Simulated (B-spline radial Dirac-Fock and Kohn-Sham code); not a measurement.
**Kohn-Sham estimates against Dirac-Fock for the levels of Md⁴⁺**

System: Md⁴⁺, configuration 1s2 2s2 2p6 3s2 3p6 3d10 4s2 4p6 4d10 4f14 5s2 5p6 5d10 5f11 6s2 6p6.

The density-functional columns are spherical, spin-unpolarised Dirac-Kohn-Sham results without Breit or QED terms: −ε is minus the orbital energy of the initial state and ΔSCF the difference of two total energies. The reference in the last column comes from Dirac-Fock energy differences between relaxed states, corrected for Breit and QED terms. All numbers are from a B-spline atomic structure program, in eV; a selection of levels is shown. The Kohn-Sham columns are given as differences from the reference. For the 1s level of heavy atoms much of the gap between ΔSCF and the reference is the Breit and QED part, -1027.9 eV here; for other levels the error of the functional can be larger.

```tsv
level	PBE −ε − DF	PBE ΔSCF − DF	LDA −ε − DF	LDA ΔSCF − DF	Dirac-Fock
1s	+234.2	+1144.9	+130.8	+1037.4	145578.8
2s	-165.4	+11.7	-183.4	-5.9	28454.9
2p1/2	-79.3	+157.5	-88.9	+148.0	27495.6
2p3/2	-155.1	+15.4	-158.2	+12.6	21413.2
3s	-123.2	-69.6	-128.0	-74.3	7504.9
3p1/2	-95.9	-37.0	-98.1	-39.1	7067.3
3p3/2	-102.7	-54.6	-103.2	-54.9	5620.9
3d3/2	-77.4	-18.6	-77.1	-18.3	4949.8
3d5/2	-81.7	-26.3	-81.3	-25.9	4677.1
4s	-75.5	-51.9	-77.6	-53.9	2088.2
4p1/2	-64.2	-40.3	-65.2	-41.2	1884.5
4p3/2	-62.8	-41.8	-63.6	-42.5	1486.8
4d3/2	-47.6	-26.1	-47.6	-26.1	1168.0
4d5/2	-47.3	-26.6	-47.3	-26.5	1097.7
5s	-32.0	-19.5	-31.7	-19.1	533.0
5p1/2	-26.1	-13.8	-25.5	-13.2	446.8
5p3/2	-27.6	-16.3	-27.7	-16.4	344.6
5d3/2	-17.3	-6.5	-17.1	-6.3	216.5
5d5/2	-17.3	-6.7	-17.2	-6.6	201.2
5f	-6.2	+2.8	-6.0	+3.0	58.57
6s	-11.1	-2.9	-10.7	-2.5	118.2
6p1/2	-6.7	+1.0	-6.3	+1.4	88.93
6p3/2	-5.7	+1.1	-5.4	+1.5	70.15
```

Values without a named source are computed, but for edge energies of neutral atoms, which are taken from tables.

Time and hardware: one of the runs behind this needed 24 s of wall time on one thread of Intel Xeon Platinum 8259CL (Skylake/Cascade Lake). The host was shared with other jobs, which can slow a run.
